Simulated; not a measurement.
Values are calculated unless marked as measured or tabulated.
Ti12+, configuration [He] 2s1 2p6 3s1 (not the ground configuration).

Level of theory: scalar-relativistic Kohn-Sham, LDA (Slater exchange, Perdew-Wang correlation), spin-polarised, spherical densities, finite nucleus; open shells are filled with parallel spins first; Fermi nuclear charge, rms radius 3.5921 fm (a radial shooting solver on a logarithmic mesh with Libxc functionals).

Energy parts (eV):
| part | energy |
|---|---|
| total | -21044.994 |
| kinetic | 21229.742 |
| electron-nucleus | -46382.077 |
| Hartree | 4923.596 |
| exchange-correlation | -816.255 |

Orbitals (lengths in bohr, moments of r in powers of bohr; <r^-3> diverges for s and p1/2; r(90%) holds 90 % of the orbital's charge):
orbital  occ.  eigenvalue (eV)  <r^-3>  r(90%)      <r>      <r^4>
1s up       1        -5237.755       -   0.124  0.06963  0.0001091
1s down     1        -5232.888       -   0.124  0.06964  0.0001092
2s up       1        -876.0161       -   0.490   0.3168    0.02404
2s down     0        -868.9933       -   0.490   0.3170    0.02408
2p up       3        -790.3379   281.9   0.457   0.2797    0.01830
2p down     3        -783.8916   282.6   0.457   0.2796    0.01828
3s up       1        -317.6720       -    1.18   0.8135     0.8263
3s down     0        -310.1747       -    1.19   0.8169     0.8466

The highest occupied level is 3s up at -317.67 eV. The configuration is held as typed, so some empty levels lie below it. Spin moment in Bohr magnetons: 2. The electron density at the nucleus is 8166 e/bohr^3 (large components only). The density falls to 0.001 e/bohr^3 at r = 1.67 bohr.

The run behind this took 0.11 s (wall time) on one thread (processor not recorded).
